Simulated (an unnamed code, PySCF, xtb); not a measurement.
Reaction R1 → P1, each structure at its B3LYP-D3(BJ)/def2-TZVP stationary point, reached from a drawn start; harmonic modes at that level show minima.
R1, FGe2H7O (SMILES F.[GeH3][O][GeH3]) (charge 0, multiplicity 1):
```csv
atom,x (Å),y (Å),z (Å)
O,0.1070,-0.2368,-0.1640
Ge,-1.6017,-0.3620,0.3988
H,-2.0935,-1.7091,-0.1340
H,-2.3774,0.8282,-0.1914
H,-1.5937,-0.2993,1.9359
Ge,1.2616,1.1166,0.1322
H,0.6528,2.3925,-0.4744
H,2.5545,0.6904,-0.5659
H,1.4299,1.2631,1.6543
H,0.6658,-1.4768,-1.0382
F,0.9946,-2.2069,-1.5536
```
P1, FGe2H7O (SMILES [F][GeH3].[OH][GeH3]) (charge 0, multiplicity 1):
| atom | x (Å) | y (Å) | z (Å) |
|---|---|---|---|
| Ge | -1.4929 | -0.7001 | 1.4888 |
| H | -0.9738 | -1.6651 | 0.4200 |
| H | -2.5377 | 0.2924 | 0.9767 |
| H | -1.9262 | -1.4187 | 2.7742 |
| F | -0.0956 | 0.2691 | 1.9871 |
| Ge | 1.4009 | 0.3760 | -1.6165 |
| H | 2.7339 | 1.1298 | -1.4434 |
| H | 0.8963 | 0.4519 | -3.0625 |
| H | 1.5627 | -1.0888 | -1.1596 |
| O | 0.1139 | 1.1702 | -0.6548 |
| H | 0.3185 | 1.1832 | 0.2901 |

P less R. No zero-point or thermal terms; no spin–orbit coupling. One arrangement of each flexible species, with no search for the lowest. No counterpoise correction.

Correlated levels freeze the cores. In cc and def2 sets filled d and f shells under p-block atoms count as core.

Programs: unnamed code (Gaussian orbitals); PySCF for the D3/D4 terms; xtb for the GFN methods. All values are computed, each at the level named.

```csv
level,reaction energy (kcal/mol)
GFN1-xTB,-21.54
HF/aug-cc-pVQZ,-3.20
BLYP-D3(BJ)/def2-TZVPPD,-0.99
revPBE-D3(BJ)/def2-TZVPPD,-0.82
revPBE-D4/def2-TZVPPD,-0.64
B97M-V/def2-TZVPPD,-3.03
B2PLYP/def2-TZVPPD,-0.98
MP2/aug-cc-pVDZ,-1.44
CCSD(T)/aug-cc-pVTZ,(withheld)
```

Problem. Fill in the missing entries.

Solution. 
- CCSD(T)/aug-cc-pVTZ, reaction energy (kcal/mol): -0.75

The unnamed code is an electronic-structure program.
